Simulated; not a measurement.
Someone proposes this structure and relaxes it. [Cu(OH2)4]2+, multiplicity 4.

```xyz
13

Cu    -0.0079     0.0345    -0.0137
O      1.9428    -0.5696    -0.1418
H      2.2590    -0.9086    -1.0087
H      2.2993    -1.1580     0.5222
O      0.5925     1.8909     0.1668
H      1.0433     2.3440    -0.6251
H      1.0587     2.1908     0.9743
O     -1.9352     0.5895     0.1264
H     -2.3416     1.0207    -0.6190
H     -2.1958     1.0258     0.9388
O     -0.5704    -1.8982    -0.1210
H     -1.0865    -2.3089     0.6855
H     -1.0582    -2.2531    -0.8846
```
Charge +2, spin multiplicity 4.

Calculation: B3LYP (VWN5)/def2-TZVP, unrestricted.

The run did not converge; its last values are not results. Cause: geometry relaxation did not converge after 150 steps: max|allowed force component| = 1.73e-2 eV/Å (threshold 4.0e-3). At multiplicity 4 the complex fell apart: two of the four waters left the copper and were still moving away at the end, so more steps or a looser threshold would not give an intact complex.

It made 150 energy evaluations.
